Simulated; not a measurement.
Reactions of C₃H₈MgO (`C[CH](C)[Mg][OH]`).

Isolated molecules relaxed with PBE0-D4/def2-TZVP; ΔE leaves out vibrations. CCSD(T)/CBS is the MP2 limit (def2-TZVPP, def2-QZVPP) plus CCSD(T) − MP2 in def2-TZVPP, frozen cores. This one scheme is used for every species. Elements past krypton have def2 core potentials. For Cd, In, Mg, Se, Zr outer-core shells are correlated without core-valence functions, which leaves a few kJ/mol of doubt a bond. Scalar relativity is left out up to krypton. One conformer a species, not always the lowest.

| reaction | CCSD/CBS(def2) (kcal/mol) | CCSD(T)/CBS(def2) (kcal/mol) |
| --- | --- | --- |
| `C[CH](C)[Mg][OH]` + NH₃ → `[NH2][Mg][OH]` + propane | -23.5 | -22.6 |
| `C[CH](C)[Mg][OH]` + `[F][In]([F])[SeH]` → `C[Se][In]([F])[F]` + `C[CH2][Mg][OH]` | -1.0 | -1.1 |
| `C[CH](C)[Mg][OH]` + H₂S → `[OH][Mg][SH]` + propane | -42.3 | -41.4 |
| `C[CH](C)[Mg][OH]` + `[OH][Cd][OH]` → `CC(C)[O][Cd][OH]` + `[OH][MgH]` | 7.2 | 7.2 |
| `C[CH](C)[Mg][OH]` + `[OH][Zr]([OH])([OH])[Cl]` → `CC(C)[O][Zr]([OH])([OH])[Cl]` + `[OH][MgH]` | 2.5 | 2.5 |
| `C[CH](C)[Mg][OH]` + `O[SiH2]O[SiH](O)O` → `CO[SiH](O)O[SiH2]O` + `C[CH2][Mg][OH]` | 10.3 | 10.7 |
| `C[CH](C)[Mg][OH]` + `CPC` → `CP(C)C` + `C[CH2][Mg][OH]` | -8.9 | -9.0 |

Largest T1 diagnostic: 0.017, for `[OH][Cd][OH]`.

Wall times of runs on species here: PBE0-D4/def2-TZVP vibrational analysis (15 runs), 2.9 s to 2.9 min each. They ran on 2 to 4 threads of various AMD EPYC and Arm Neoverse processors (where recorded), plus one NVIDIA H100 GPU for one of the runs. Some shared hosts and GPUs; development build.
